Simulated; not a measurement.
def2 core potentials replace the inner electrons of Sn.

Cartesian coordinates (Å):
```xyz
49

Sn     3.3432     0.0000    -0.1406
Sn     1.7054     2.8319     0.2907
Sn    -1.5569     2.8238    -0.1412
Sn    -3.1938     0.0000     0.2971
Sn    -1.5569    -2.8238    -0.1412
Sn     1.7054    -2.8319     0.2907
O      2.6756     1.3396     1.3829
O     -0.0675     2.8894     1.3892
O     -2.3748     1.5780     1.3850
O     -2.3748    -1.5780     1.3850
O     -0.0675    -2.8894     1.3892
O      2.6756    -1.3396     1.3829
Sn     2.0287     0.0000     2.9850
Sn    -0.9326     1.7040     2.9736
Sn    -0.9326    -1.7040     2.9736
O      0.0504     0.0000     2.1729
O      0.9670     1.6172     4.0184
O     -1.8554     0.0000     3.9263
O      0.9670    -1.6172     4.0184
O      2.5109     1.5713    -1.2330
O      0.2156     2.9019    -1.2353
O     -2.5094     1.3253    -1.2322
O     -2.5094    -1.3253    -1.2322
O      0.2156    -2.9019    -1.2353
O      2.5109    -1.5713    -1.2330
Sn     1.0565     1.7056    -2.8163
Sn    -1.8987     0.0000    -2.8147
Sn     1.0565    -1.7056    -2.8163
O      0.0718     0.0000    -2.0018
O     -0.8599     1.6134    -3.7995
O     -0.8599    -1.6134    -3.7995
O      1.9367     0.0000    -3.7987
H      5.0456     0.0000    -0.2990
H      2.5408     4.3179     0.4242
H     -2.4047     4.3009    -0.2809
H     -4.8969     0.0000     0.4312
H     -2.4047    -4.3009    -0.2809
H      2.5408    -4.3179     0.4242
H     -1.6408     2.9476     3.9222
H     -1.6408    -2.9476     3.9222
H      1.3533     2.3195     4.5789
H     -2.4118     0.0000     4.7293
H      1.3533    -2.3195     4.5789
H      1.7693     2.9383    -3.7745
H     -3.3221     0.0000    -3.7733
H      1.7693    -2.9383    -3.7745
H     -1.2150     2.2288    -4.4694
H     -1.2150    -2.2288    -4.4694
H      2.6367     0.0000    -4.4795
```
Charge +2, spin multiplicity 2.

Task: Estimate the highest occupied spin orbital and total energy that PBE0-D3(BJ)/def2-SVP // PBE-D3(BJ)/def2-SVP returns for this input.

Result: 
highest occupied spin orbital: -11.68 eV
total energy: -4084.0253 Ha
